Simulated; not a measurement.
Input (CCSD(T)/def2-QZVPPD):
A basis named .json is the Basis Set Exchange file of that set.

Input:
```yaml
crystal:
  periodic: [false, false, false]
  atoms:
    - {symbol: Se, position_ang: [-0.00124381, 0.05708994, 0.00093953]}
    - {symbol: H, position_ang: [-1.02995211, -0.99348070, -0.01282780]}
    - {symbol: H, position_ang: [1.07224155, -0.94757714, -0.01911605]}
basis:
  gaussian:
    orbitals: def2-QZVPPD.json
total_charge: 1
magnetization: {spin_polarized: true, initial_magnetization: 1}
correlation: {method: ccsd_t, electrons: outside_noble_gas}
```

Output:

```
Functional definition: HF
integrals: 0.76 GiB planned
1008 factors; integrals over basis functions are off by at most 7.7e-4 eV
mean field: 0.55 GiB planned
mean field evaluation 1: about -65326.6660 eV, gradient 9.4e0 eV
mean field evaluation 2: about -65326.6660 eV, gradient 9.4e0 eV
mean field evaluation 4: about -65327.1928 eV, gradient 1.6e0 eV
mean field evaluation 8: about -65327.2160 eV, gradient 2.6e-4 eV
mean field evaluation 16: about -65327.2138 eV, gradient 4.1e-1 eV
mean field evaluation 32: about -65323.9002 eV, gradient 6.0e0 eV
mean field -65327.21604172 eV, -2400.7309091558 hartree, gradient 2.7e-6 eV, S^2 0.763973; 1 other end points of the search recorded, 0 dependent functions left out
determinant -65327.21604172 eV, -2400.7309091558 hartree, with singles and doubles -65331.89010230 eV, -2400.9026777139 hartree
determinant -65324.02135391 eV, -2400.6135065443 hartree, with singles and doubles -65328.80005033 eV, -2400.7891203986 hartree
14 core orbitals not correlated
reference -65327.21604172 eV, -2400.7309091558 hartree; 4, 3 occupied and 146, 147 virtual orbitals, 1008 factors
second order -3.93479890 eV of doubles, -0.00000000 eV of singles
coupled cluster: 1.58 GiB planned
cycle   1  -4.53808079 eV  change   -4.1e-1 eV  update   1.7e-2
cycle   2  -4.55024346 eV  change   -1.2e-2 eV  update   3.9e-3
cycle   3  -4.55090946 eV  change   -6.7e-4 eV  update   1.3e-3
cycle   4  -4.55139411 eV  change   -4.8e-4 eV  update   3.9e-4
cycle   5  -4.55148639 eV  change   -9.2e-5 eV  update   1.1e-4
cycle   6  -4.55150715 eV  change   -2.1e-5 eV  update   3.0e-5
cycle   7  -4.55151613 eV  change   -9.0e-6 eV  update   9.4e-6
cycle   8  -4.55151604 eV  change    9.4e-8 eV  update   2.8e-6
perturbative correction -0.14815485 eV, -0.0054445905 hartree
Total energy: -65331.91571261 eV, -2400.9036188755 hartree
```

This state (charge 1, doublet) is run at the relaxed geometry of the species with charge 0 and multiplicity 1.
